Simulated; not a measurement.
Yb XLIV, configuration [Ar] 3d9.

Calculated with a radial shooting solver on a logarithmic mesh with Libxc functionals: scalar-relativistic Kohn-Sham, TASK exchange with Perdew-Wang LDA correlation, spin-unpolarised, spherical densities, finite nucleus; meta-GGA in the generalised Kohn-Sham scheme; Fermi nuclear charge, rms radius 5.3108 fm.

Energy parts (eV):
total: -347523.61
kinetic: 381274.15
electron-nucleus: -788750.03
Hartree: 65739.07
exchange-correlation: -5786.80

Orbitals (lengths in bohr, moments of r in powers of bohr; <r^-3> diverges for s and p1/2; r(max) is where P^2 peaks):
orbital  occ.  eigenvalue (eV)  <r^-3>      <r>   r(max)       <r^4>
1s          2        -63488.61       -  0.01967  0.01237   7.575e-07
2s          2        -12542.47       -  0.08317  0.07051   0.0001150
2p          6        -11313.36   16060  0.07394  0.05746  0.00008794
3s          2        -4344.001       -   0.2114   0.1968    0.003852
3p          6        -3969.913    3745   0.2094   0.1932    0.003946
3d          9        -3535.387   496.4   0.1881   0.1564    0.002880

The highest occupied level is 3d at -3535.4 eV. Summed over all electrons, <r^2> = 0.8336 bohr^2, which gives a Langevin (diamagnetic) susceptibility term of -0.66 x 10^-6 cm^3/mol. For comparison, the ionisation energy in NIST's Atomic Spectra Database is 3555 eV (theoretical). In exact Kohn-Sham theory the highest level is minus the ionisation energy, but local and semilocal functionals leave it too shallow, through self-interaction and a potential that decays too fast; potentials with the right tail come closer.

Beside tabulated values, note that spin-unpolarised runs miss the spin-polarisation part of the exchange energy of open shells.

Empty levels of this run are not shown, since the potential may be unsettled where no density lies.

Cost: the run behind this took 0.09 s (wall time) on one thread (processor not recorded).
